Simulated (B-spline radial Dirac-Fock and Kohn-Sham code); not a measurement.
# Elastic scattering of 361 eV electrons by the Ds atom

These are calculated numbers from a radial B-spline solver; the model is relativistic (Dirac) partial waves in the static field of the Dirac-Fock atom with Furness-McCarthy exchange, without polarisation or absorption potentials.

```
θ (°)  dσ/dΩ (a₀²/sr)  Sherman function
    0            96.1             0.000
   10            31.2            -0.007
   20            1.06            -0.171
   30            2.13             0.068
   40            1.51             0.179
   50          0.0804             0.797
   60           0.406            -0.420
   70           0.802            -0.253
   80           0.363            -0.212
   90          0.0723             0.614
  100           0.174             0.415
  110           0.121             0.187
  120          0.0689            -0.590
  130           0.315            -0.210
  140           0.376            -0.120
  150          0.0594            -0.112
  160           0.214             0.079
  170            1.18             0.013
  180            1.80             0.000
```

Q: What integrated cross sections go with this distribution?

A: The total elastic cross section is 13.4 a₀², the first transport cross section 3.79 a₀² and the second, weighted with (3/2) sin²θ, 4.65 a₀². The mean deflection is ⟨1 − cos θ⟩ = 0.283, and 9.8 % of the collisions scatter beyond 90°.

On this grid of angles the cross section has minima near 20°, 50°, 90°, 120°, 150°, from interference among the few low partial waves with large phase shifts.

Phase shifts modulo π (rad) for κ = −1 to −5: -0.866, -0.413, 0.187, 0.475, 0.399.
